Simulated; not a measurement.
Reactions of CH3K, SMILES `[CH3][K]`.

Computed with an electronic-structure code on PBE0-D4/def2-TZVP structures; ΔE is electronic, products minus reactants. CCSD(T)/CBS is the MP2 limit (def2-TZVPP, def2-QZVPP) plus CCSD(T) − MP2 in def2-TZVPP, frozen cores. This one scheme is used for every species, atoms too. Functionals use def2-TZVPP. Open shells (•) are unrestricted, without spin–orbit coupling. Spin–orbit coupling would lower the free atoms: a little for C. For Br, K outer-core shells are correlated without core-valence functions, so the limit isn't a true one: a few kJ/mol of doubt a bond, and 10 to 20 or more in all where bonds break to atoms. Scalar relativity is left out up to krypton. One conformer a species, not always the lowest.

| reaction | CCSD(T)/CBS(def2) (kcal/mol) |
| --- | --- |
| `[CH3][K]` + `N=S=O` → `CN=S=O` + `[KH]` | ? |
| `[CH3][K]` + NH₃ → `[NH2][K]` + CH₄ | -19.6 |
| `[CH3][K]` → C• + 3 H• + K• | 338.8 |
| `[CH3][K]` + `BN(C)C` → `C[N](C)[K]` + `BC` | 20.7 |
| `[CH3][K]` → `[CH2]` (triplet) + `[KH]` | 105.6 |
| `[CH3][K]` + CH₃OH → `C[O][K]` + CH₄ | -41.2 |
| `[CH3][K]` + `OCB(O)O` → `[OH][K]` + `CCB(O)O` | -49.5 |
| `[CH3][K]` + `NC1CCC1` → `[NH2][K]` + `CC1CCC1` | -23.7 |
| `[CH3][K]` → `[CH3]`• + K• | ? |
| `[CH3][K]` + HBr → `[K][Br]` + CH₄ | ? |

Question: Fill in the missing values. (An estimate is asked.)

Answer: Computed: `[CH3][K]` + `N=S=O` → `CN=S=O` + `[KH]`: +5.1 kcal/mol; `[CH3][K]` → `[CH3]`• + K•: +31.2 kcal/mol; `[CH3][K]` + HBr → `[K][Br]` + CH₄: -81.3 kcal/mol.

Largest T1 diagnostic: 0.020, for `N=S=O`.

Wall-clock times of runs on species here (2 to 15 atoms): PBE0-D4/def2-TZVPP single point (21 runs), 0.25 to 6 s each on 2 to 4 threads, plus one NVIDIA H100 GPU for one of the runs; MP2/def2-QZVPP single point (7 runs), 4.2 to 55 s each on 2 to 4 threads, plus one NVIDIA H100 GPU for one of the runs. They ran on various AMD EPYC, Arm Neoverse and Intel Xeon processors (where recorded). Some hosts and some GPUs were shared with other jobs. The program was a development build.
